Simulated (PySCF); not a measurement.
Intended: C₂F₆, triplet, at the geometry of the source list (a higher spin typed on purpose: for a closed-shell molecule this is an excited state) (in this run its highest filled SCF level lies above zero, so its values depend strongly on the basis, on diffuse functions most of all), PySCF with HF/STO-3G.

The PySCF input:
```python
from pyscf import gto, scf

mol = gto.Mole()
mol.atom = '''
    F     1.396600   -0.293400   -1.026600
    C     0.764800   -0.070200    0.119500
    F     1.255500    1.039000    0.659300
    F     1.016600   -1.082600    0.940700
    C    -0.764800    0.070200   -0.119500
    F    -1.016700    1.082700   -0.940600
    F    -1.255500   -1.039000   -0.659400
    F    -1.396600    0.293300    1.026600
'''
mol.basis = 'sto-3g'
mol.charge = 0
mol.spin = 2
mol.verbose = 4
mol.build()

mf = scf.UHF(mol)
mf.max_cycle = 4
mf.kernel()
mf.analyze()
```

The end of the log (the population analysis; the SCF cycles come earlier):

```
pop of  1 C 2s        0.52248 | 0.51836
pop of  1 C 2px       0.47639 | 0.34936
pop of  1 C 2py       0.55891 | 0.41149
pop of  1 C 2pz       0.49132 | 0.40858
pop of  2 F 1s        0.99998 | 0.99998
pop of  2 F 2s        0.94244 | 0.93657
pop of  2 F 2px       0.94339 | 0.82595
pop of  2 F 2py       0.77411 | 0.78445
pop of  2 F 2pz       0.95379 | 0.91999
pop of  3 F 1s        0.99998 | 0.99998
pop of  3 F 2s        0.95899 | 0.93489
pop of  3 F 2px       0.98362 | 0.80533
pop of  3 F 2py       0.87216 | 0.79181
pop of  3 F 2pz       0.90852 | 0.84652
pop of  4 C 1s        0.99994 | 0.99995
pop of  4 C 2s        0.52248 | 0.51837
pop of  4 C 2px       0.47636 | 0.34936
pop of  4 C 2py       0.55900 | 0.41149
pop of  4 C 2pz       0.49137 | 0.40857
pop of  5 F 1s        0.99998 | 0.99998
pop of  5 F 2s        0.95900 | 0.93490
pop of  5 F 2px       0.98362 | 0.80526
pop of  5 F 2py       0.87217 | 0.79178
pop of  5 F 2pz       0.90856 | 0.84656
pop of  6 F 1s        0.99998 | 0.99998
pop of  6 F 2s        0.94245 | 0.93658
pop of  6 F 2px       0.94340 | 0.82595
pop of  6 F 2py       0.77411 | 0.78447
pop of  6 F 2pz       0.95379 | 0.91998
pop of  7 F 1s        0.99998 | 0.99998
pop of  7 F 2s        0.94246 | 0.93657
pop of  7 F 2px       0.92147 | 0.79305
pop of  7 F 2py       0.98187 | 0.96444
pop of  7 F 2pz       0.76811 | 0.77278
In total            34.00000 | 32.00000
 ** Mulliken atomic charges   ( Nelec_alpha | Nelec_beta ) **
charge of  0F =     -0.08070  (     4.61388      4.46682 )
charge of  1C =      0.26322  (     3.04904      2.68774 )
charge of  2F =     -0.08066  (     4.61371      4.46694 )
charge of  3F =     -0.10179  (     4.72326      4.37853 )
charge of  4C =      0.26311  (     3.04915      2.68773 )
charge of  5F =     -0.10181  (     4.72334      4.37847 )
charge of  6F =     -0.08067  (     4.61372      4.46695 )
charge of  7F =     -0.08071  (     4.61390      4.46682 )
Dipole moment(X, Y, Z, Debye):  0.00065, -0.00007,  0.00013
```

Why isn't this the intended calculation, and what should change?

max_cycle is too small for the SCF. The run doesn't converge in 4 cycles: earlier in the log PySCF prints `SCF not converged.`, then goes on to analyse the unconverged density. Mend: leave the default of 50.
```diff
 mf = scf.UHF(mol)
-mf.max_cycle = 4
 mf.kernel()
```
The mended run converges in 43 cycles to -662.54572 Eh. This UHF solution breaks the symmetry of the nuclei: it has a small dipole although the geometry is centrosymmetric, and its spin sits mostly on the two carbons and two of the six fluorines.
